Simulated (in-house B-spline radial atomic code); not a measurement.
Checks on a self-consistent run for the polonium ion Po¹⁰⁺, [Kr] 4d10 4f14 5s2 (5p1/2)1 (5p3/2)4 5d7. Method: Dirac-Hartree-Fock, average of the jj configuration, Fermi nucleus of rms radius 5.5628 fm. Calculated with an all-electron radial atomic-structure program (B-spline basis).

```csv
orbital,q,ε (Eh),<1/r>,<r²>,small-component weight
1s1/2,2,-3451.05054,105.13,0.000335611,0.10328
2s1/2,2,-633.58282,26.1218,0.00501481,0.02395
2p1/2,2,-608.16049,26.0297,0.00352605,0.024008
2p3/2,4,-517.76405,20.5126,0.00469999,0.020981
3s1/2,2,-161.12188,9.58346,0.0323869,0.0081147
3p1/2,2,-149.67691,9.47879,0.0294438,0.0080449
3p3/2,4,-129.12765,8.04014,0.0356711,0.0071779
3d3/2,4,-110.66518,7.92092,0.0272,0.0070329
3d5/2,6,-106.36459,7.6052,0.0288861,0.0068009
4s1/2,2,-43.60234,4.06399,0.154126,0.0028009
4p1/2,2,-38.54798,3.94774,0.156426,0.0026973
4p3/2,4,-33.40277,3.47837,0.184673,0.0023998
4d3/2,4,-25.21482,3.28052,0.190229,0.0021888
4d5/2,6,-24.24983,3.16999,0.20034,0.002103
4f5/2,6,-13.55297,2.85372,0.209836,0.0017484
4f7/2,8,-13.33264,2.81087,0.215766,0.0017123
5s1/2,2,-12.89987,1.72528,0.715592,0.00078928
5p1/2,1,-11.10355,1.63022,0.788537,0.00072615
5p3/2,4,-9.93687,1.46531,0.923807,0.00063244
5d3/2,2.8,-7.06092,1.26496,1.20122,0.00049274
5d5/2,4.2,-6.97016,1.23747,1.2461,0.00047969
```

Electron-electron repulsion V_ee = 7665.3487 hartree.

**Question.** What total energy follows from the eigenvalues?

**Answer.** The eigenvalues count the repulsion twice, so E = Σqε - V_ee = -14533.545 - 7665.349 = -22198.894 hartree; the run printed -22198.894.

**Question.** Does the Dirac virial theorem hold?

**Answer.** For a point nucleus E = -2c²Σq·w, with w the small-component weight. Here Σq·w = 0.59076 and c = 137.0360, so the ratio E/(-2c²Σq·w) is 1.000517; the finite nucleus accounts for the departure from 1.

**Question.** What diamagnetic shielding (Lamb formula) and susceptibility (Langevin formula) do the radii give?

**Answer.** σ = (α²/3)Σq<1/r> = 665.582/(3·137.036²) = 11814 ppm, and χ = -0.79199×10⁻⁶·Σq<r²> = -16.95×10⁻⁶ cm³/mol with Σq<r²> = 21.405 bohr². Both are non-relativistic formulas without the paramagnetism of open shells; for so heavy an element the full relativistic shielding is larger by tens of per cent.

Time and hardware: the run behind this took 1.3 s (wall time) on one thread (processor not recorded).
